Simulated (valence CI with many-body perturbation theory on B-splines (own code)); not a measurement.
The numbers below are computed, except where a source is named.
## Mt¹⁰⁴⁺ in three bases

Level of theory: valence CI with perturbative core correlation (CI+MBPT): three valence electrons over a frozen Dirac-Fock core [He], a basis of 9 s, 9 p, 8 d, 6 f, 3 g, 1 h functions for each j, with the one-electron correlation potential Σ1, the two-electron term Σ2, the three-electron term Σ3, Breit, model QED; selected CI, second order for the rest, scaled by the run's own slope (own B-spline code, finite nucleus).

The last digits are not significant, and no measured levels were compared; by estimate large intervals hold to a few tenths of a per cent, small ones and those within an open d or f shell to about a per cent.

The reference run has the lowest level (2s^2 2p1/2) J=1/2 and an ionisation energy of 49351.2 eV. Its largest variational space holds 8993 state functions.

Levels are named by their leading jj configuration (3d3/2^4 stands for four electrons in 3d with j = 3/2), which in mixed levels can hold well under half, so a name can repeat and another be missing. Letters in brackets count levels of one name in rising energy.

Changed runs:
A. basis 6 s, 6 p, 5 d, 3 f, 1 g
B. basis 5 s, 5 p, 4 d, 2 f

Excitation energies of the reference run in Ry, and shifts in cm⁻¹:

```
                     Level  Reference      A       B
        (2s 2p1/2^2) J=1/2       37.8   -331   -1094
        (2s^2 2p3/2) J=3/2      722.5   +710    +565
(2s 2p1/2 2p3/2) J=3/2 [a]      747.3   +384    -483
    (2s 2p1/2 2p3/2) J=5/2      750.0  +1431   +1059
(2s 2p1/2 2p3/2) J=3/2 [b]      760.6  +1075    +825
    (2s 2p1/2 2p3/2) J=1/2      761.1  +1050    +555
     (2p1/2^2 2p3/2) J=3/2      798.6    -27   -1082
        (2s 2p3/2^2) J=5/2     1472.0  +1320    +539
        (2s 2p3/2^2) J=1/2     1486.5  +1014    +372
        (2s 2p3/2^2) J=3/2     1486.7  +1337    +882
     (2p1/2 2p3/2^2) J=3/2     1513.9   +889    -206
     (2p1/2 2p3/2^2) J=5/2     1514.8  +1344    +684
    Ionisation energy (eV)    49351.2  +0.11  +0.037
```

Time and hardware: 3 timed runs behind this took 4.3 to 11 s of wall time each, on one thread of Arm Neoverse V1. The hosts were shared with other jobs.
